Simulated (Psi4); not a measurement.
Here is a job for Psi4.
```
memory 2 GB

molecule mol {
-1 2
  Si   -0.906000    0.103500   -0.020300
  C     0.976300   -0.111500    0.021900
  H    -1.479500   -0.798500   -1.021500
  H    -1.232900    1.488000   -0.368400
  H    -1.464500   -0.212300    1.296200
  H     1.252000   -1.131000    0.278000
  H     1.432800    0.545900    0.757000
  H     1.421800    0.115900   -0.942800
}

set basis aug-cc-pvdz
set reference uks

energy('pbe')
print_variables()
```

Problem. What does this run give for the nuclear repulsion energy, number of basis functions, <S^2>, total energy?

Solution. 
- nuclear repulsion energy: 62.7767 Eh
- number of basis functions: 104
- <S^2>: 0.750
- total energy: -330.9583 Eh

A gas-phase anion may not be bound at this level; its values then depend on the basis.

These values belong to the state on which the SCF converged, which isn't shown to be the lowest.

Problem. Roughly what does it cost on one core?

Solution. around 16 core-seconds (rough).
